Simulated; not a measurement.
`C=C[CH2][GeH]([F])[F]` + H₂ → `[F][GeH2][F]` + `C=CC` at 500 K and 1 bar (hydrogenolysis of a Ge–C bond).

Isolated molecules relaxed with PBE0-D4/def2-TZVP; ΔE leaves out vibrations. CBS: MP2 limit from def2 TZ/QZ plus the TZ coupled-cluster correction, frozen cores. This one scheme is used for every species. For Ge outer-core shells are correlated without core-valence functions, which leaves a few kJ/mol of doubt a bond. Scalar relativity is left out up to krypton. One conformer a species, not always the lowest.

```
                species  CCSD(T)/CBS energy (Eh)  H − E (kJ/mol)  S (J/(mol·K))
`C=C[CH2][GeH]([F])[F]`              -2393.53011           271.3          452.2
                     H₂                 -1.17544            41.0          145.5
         `[F][GeH2][F]`              -2276.96403            81.0          313.2
                 `C=CC`               -117.74610           238.4          304.6
```

H − E and S are ideal-gas, rigid-rotor, harmonic terms from PBE0-D4/def2-TZVP, for one conformer and one mirror image of each species. For small species the MP2-based limit differs from directly extrapolated CCSD(T) by up to some mEh (0.8 for H₂); such offsets cancel only in part. 1 Eh = 2625.50 kJ/mol, R = 8.31446 J/(mol·K).

Task: By hand: ΔE, ΔH, ΔS and ΔG.

Result: ΔE = (-2276.96403) + (-117.74610) − (-2393.53011) − (-1.17544) = -0.00458 Eh = -12.0 kJ/mol. Δ(H − E) = 81.0 + 238.4 − 271.3 − 41.0 = 7.1, so ΔH = -4.9 kJ/mol. ΔS = 313.2 + 304.6 − 452.2 − 145.5 = 20.1 J/(mol·K). ΔG = -4.9 − 500 × (20.1)/1000 = -15.0 kJ/mol.

Task: By hand: the equilibrium constant, and the temperature at which ΔG would vanish if ΔH and ΔS stayed fixed.

Result: log₁₀ K = −ΔG/(RT ln 10) = 1.6. ΔH and −TΔS have one sign here, so there is no such temperature. One of them is within its doubt of zero, so this could turn.

TΔS isn't small against ΔH here. A doubt of 5 kJ/mol in ΔE shifts log₁₀ K by 0.5 here. Other conformers and mirror images would add mixing entropy, several J/(mol·K) or more a flexible species. Modes under 60 cm⁻¹, often nearly free rotors, make the harmonic entropy too high. These are equilibria of isolated gas molecules and say nothing of rates. Largest T1 diagnostic: 0.012 (customary marks: 0.02 for closed shells, 0.045 for open ones).

Wall-clock times of runs on species here (2 to 12 atoms): PBE0-D4/def2-TZVP relaxation (4 runs), 0.15 to 17 s each on 2 to 3 threads, plus one NVIDIA H100 GPU for one of the runs; PBE0-D4/def2-TZVP vibrational analysis (4 runs), 0.15 s to 2.4 min each on 2 to 3 threads, plus one NVIDIA H100 GPU for one of the runs. The processor wasn't recorded. Some GPUs were shared, and the program was a development build.
